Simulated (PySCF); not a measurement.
CH4AlBr. Atoms are numbered in the order given.

```xyz
7

Al    -0.4622    -1.1476    -0.0617
H     -1.6418    -1.6808    -0.9644
Br     0.0522     1.0600    -0.2812
C      0.5726    -2.2092     1.2021
H      0.5087    -1.7809     2.2174
H      1.6422    -2.2059     0.9287
H      0.2348    -3.2571     1.2493
```
Charge 0, spin multiplicity 1.

Geometry: B3LYP-D3(BJ)/def2-SVP. The geometry has at least one imaginary mode, so it is a saddle point at that level.

Calculation: PySCF with r2SCAN/def2-TZVPD.

Atomic charges (e):

```tsv
atom	meta-Löwdin	IAO
Al1	0.73	0.87
H2	(withheld)	-0.22
Br3	(withheld)	-0.32
C4	(withheld)	-0.84
H5	0.14	0.17
H6	0.14	0.17
H7	0.13	0.16
```

Task: Some entries are withheld; supply them. (Estimate from the structure and the level; the computed values follow.)

Result: 
- H2, meta-Löwdin: -0.15
- Br3, meta-Löwdin: -0.32
- C4, meta-Löwdin: -0.67
